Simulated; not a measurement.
Coupled-cluster diagnostics for the cluster ReSe₂.

Geometry of the doublet (r2SCAN-D4/def2-TZVP):

```xyz
3

Re    0.528    0.157   -0.484
Se   -0.675   -1.693   -0.730
Se    0.147    1.536    1.214
```

In the def2 sets Re takes a core potential; there is no spin–orbit coupling. Correlated methods freeze 18 core orbitals; core or outer-core shells of Re, Se are correlated, in sets that lack core-valence functions. In CCSD on the charge 0 quartet the largest single amplitude is 0.37, so its Hartree–Fock determinant may place the open shell otherwise than the density functionals do. The geometry of the doublet was relaxed on an unsound state (⟨S²⟩ 1.57, where a pure state has 0.75). The structure comes from a short search, and lower isomers may exist.

Geometry of the charge 0 quartet (r2SCAN-D4/def2-TZVP):

```xyz
3

Re    0.276   -0.449   -0.342
Se   -1.762    0.165   -1.061
Se    1.486    0.284    1.403
```

(1) Estimate the CCSD(T) correlation energy, the shares of MP2 and (T), T1 and the reference's ⟨S²⟩ for: charge 0, doublet, own geometry in def2-SVP; charge 0, quartet, own geometry in def2-SVP; and the rough time on 4 threads of Arm Neoverse V2 on a shared host.

## Answers

(1) 
```json
{"state": "charge 0, doublet, own geometry", "basis": "def2-SVP", "correlation (eV)": "-21.749", "MP2 share (%)": "93.4", "(T) share (%)": "4.9", "T1": "0.077", "⟨S²⟩ (pure)": "2.63 (0.75)", "wall time": "36 s", "remarks": "flagged by the program, large T1 (0.077), spin-contaminated (⟨S²⟩ 2.63)"}
{"state": "charge 0, quartet, own geometry", "basis": "def2-SVP", "correlation (eV)": "-20.829", "MP2 share (%)": "92.1", "(T) share (%)": "4.8", "T1": "0.070", "⟨S²⟩ (pure)": "4.95 (3.75)", "wall time": "12 s", "remarks": "flagged by the program, large T1 (0.070), spin-contaminated (⟨S²⟩ 4.95)"}
```
Customary marks for T1 are 0.02 (closed shells), 0.045 (open shells) and about 0.05 (3d metals). T1 exceeds 0.02 in 2 of 2 rows and 0.045 in 2; the higher it lies, the less the single-reference result can be trusted.
